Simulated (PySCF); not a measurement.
Ligand exchange on a metal centre used in film growth or etching (Zr NH2-OCH3). Isolated molecules, 0 K electronic values unless said otherwise. One relaxed conformer stands for each flexible species; it need not be the lowest.

The LUMO from two functionals at the same geometries (PBE-D3(BJ)/def2-SVP), both in PySCF: PBE-D3(BJ)/def2-TZVP and TPSSh-D3(BJ)/def2-TZVP. 

| species | PBE-D3(BJ)/def2-TZVP (eV) | TPSSh-D3(BJ)/def2-TZVP (eV) |
|---|---|---|
| 0 of 4 NH2 replaced by OCH3 | -0.84 | -0.35 |
| 1 of 4 NH2 replaced by OCH3 ([Zr(NH2)3(OCH3)]) | -0.68 | -0.22 |
| 2 of 4 NH2 replaced by OCH3 | -0.93 | -0.45 |
| 3 of 4 NH2 replaced by OCH3 ([Zr(NH2)(OCH3)3]) | -0.65 | -0.18 |
| 4 of 4 NH2 replaced by OCH3 ([Zr(OCH3)4]) | -0.54 | -0.08 |

Over these rows, drawn at random from the members with no instability flagged (it was tested for open shells, ions and some series alone), PBE minus TPSSh-D3(BJ): mean -0.47 eV, from -0.49 eV to -0.45 eV.
